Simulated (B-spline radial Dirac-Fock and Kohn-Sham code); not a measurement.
## The Cr-like isoelectronic sequence (24 electrons), Z = 72 to 84

Level of theory: relaxed Dirac-Fock hole states (ΔSCF) with Breit and QED corrections and a finite nucleus; a radial atomic solver. Binding energies in eV, tabulated ground configurations ([Ar] 3d6 throughout). Electron correlation is not included.

```
  ion       1s    2p3/2      3s   3p1/2  outermost level  NIST ionisation energy
Hf⁴⁸⁺  68223.8  12371.5  5131.1  4910.6      4270.6 (3d)                4246 ± 4
Ta⁴⁹⁺  70394.1  12789.0  5329.2  5103.8      4435.5 (3d)                4410 ± 4
 W⁵⁰⁺  72607.2  13213.8  5531.8  5301.4      4603.4 (3d)                4578 ± 4
Re⁵¹⁺  74864.1  13645.7  5738.9  5503.5      4774.5 (3d)                4745 ± 4
Os⁵²⁺  77164.8  14084.8  5950.6  5710.1      4948.8 (3d)                4917 ± 4
Ir⁵³⁺  79511.1  14531.1  6166.9  5921.3      5126.2 (3d)                5092 ± 5
Pt⁵⁴⁺  81902.7  14984.7  6388.0  6137.2      5306.7 (3d)                5270 ± 5
Au⁵⁵⁺  84341.1  15445.4  6613.9  6357.8      5490.4 (3d)                5452 ± 5
Hg⁵⁶⁺        ?        ?       ?       ?                ?                       ?
Tl⁵⁷⁺  89360.3  16388.7  7080.4  6813.5      5867.3 (3d)                5824 ± 6
Pb⁵⁸⁺  91942.9  16871.3  7321.2  7048.8      6060.5 (3d)                6015 ± 6
Bi⁵⁹⁺  94575.6  17361.1  7567.1  7289.2      6256.9 (3d)                6208 ± 7
Po⁶⁰⁺  97258.6  17858.3  7818.2  7534.7      6456.4 (3d)               6405 ± 10
```

Task: Fill in the row of Hg⁵⁶⁺.

Result: 1s 86826.5, 2p3/2 15913.4, 3s 6844.7, 3p1/2 6583.2, outermost 5677.3 (3d), NIST 5636 ± 5 eV.

NIST's values are for the lowest levels; a dash marks a value that is missing or belongs to another shell. Their kind here: semi-empirical, theoretical. Where a p, d or f shell is open in either ion the computed value averages over both j values and all terms, while the table refers to the lowest levels; that difference holds spin-orbit splitting (largest in heavy or highly charged ions), term energies where several electrons share open shells, and correlation, and it can reach 10 % or more.
